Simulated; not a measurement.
Species: Db. Configuration: [Rn] 5f14 6d3 7s2 (the NIST ground configuration). Calculated with a radial shooting solver on a logarithmic mesh with Libxc functionals: scalar-relativistic Kohn-Sham, PBE, spin-unpolarised, spherical densities, point nucleus; hard spherical wall at 2.5 bohr. Some entries of the table are withheld. Estimate them.

| orbital | occ. | eigenvalue (hartree) | r(max) (bohr) |
|---|---|---|---|
| 1s | 2 | -5965.706 | 0.006166 |
| 2s | 2 | -1176.202 | 0.03864 |
| 2p | 6 | (1) | 0.03477 |
| 3s | 2 | -307.9797 | 0.1108 |
| 3p | 6 | -238.2466 | (2) |
| 3d | 10 | -190.8240 | 0.09691 |
| 4s | 2 | -83.41807 | 0.2457 |
| 4p | 6 | -60.83533 | 0.2703 |
| 4d | 10 | -42.76290 | 0.2728 |
| 4f | 14 | -25.08982 | 0.2317 |
| 5s | 2 | -18.95235 | 0.4953 |
| 5p | 6 | (3) | 0.5609 |
| 5d | 10 | -5.29778 | 0.6219 |
| 6s | 2 | (4) | 1.030 |
| 6p | 6 | (5) | 1.267 |
| 5f | 14 | 0.43548 | 0.7282 |
| 6d | 3 | 1.46554 | 1.553 |
| 7s | 2 | 2.29420 | 1.839 |
| 6f | 0 | 3.37818 | (6) |
| 7p | 0 | 3.76372 | 1.943 |
| 7d | 0 | 5.67562 | 2.023 |

Answer. 
(1) 2p eigenvalue (hartree): -917.1840
(2) 3p r(max) (bohr): 0.1176
(3) 5p eigenvalue (hartree): -11.62645
(4) 6s eigenvalue (hartree): -1.88745
(5) 6p eigenvalue (hartree): -0.16093
(6) 6f r(max) (bohr): 1.788

The calculation behind this took 0.22 s of wall time on one thread (processor not recorded).
